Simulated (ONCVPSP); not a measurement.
PBE ONCV dataset for bismuth (Bi), scalar-relativistic all-electron reference.

```
Element                 : bismuth (Bi)
Generator               : ONCVPSP 4.0.1
Type                    : optimised norm-conserving Vanderbilt (ONCV)
Functional              : PBE
Relativity              : scalar-relativistic
Frozen core             : [Xe] 4f14
Valence charge          : 15
Reference configuration : 5d10 6s2 6p3
Partial waves           : 6s: rc 1.65 bohr, ncon 4, nbas 8, qcut 3.6 1/bohr, 3 projectors, debl 2.4 Ha; 6p: rc 2.20 bohr, ncon 5, nbas 8, qcut 4.4 1/bohr, 2 projectors, debl 3.8 Ha; 5d: rc 1.25 bohr, ncon 3, nbas 6, qcut 7.2 1/bohr, 2 projectors, debl 2.7 Ha
Local potential         : polynomial inside 1.00 bohr (lpopt 5, dvloc0 6 Ha)
Core correction         : Teter function, fcfact 3, rcfact 1.25
```

(1) Does the generator finish with these settings?

Results:

(1) No. ONCVPSP 4.0.1 stopped with "ERROR pspot: first pseudo wave function has node, program will stop": the optimised pseudo-wave of the first projector has a node, so the radial equation cannot be inverted for a potential. It happened in the s channel.

The ONCVPSP run behind this lasted 0.34 s of wall time on one thread (processor not recorded).
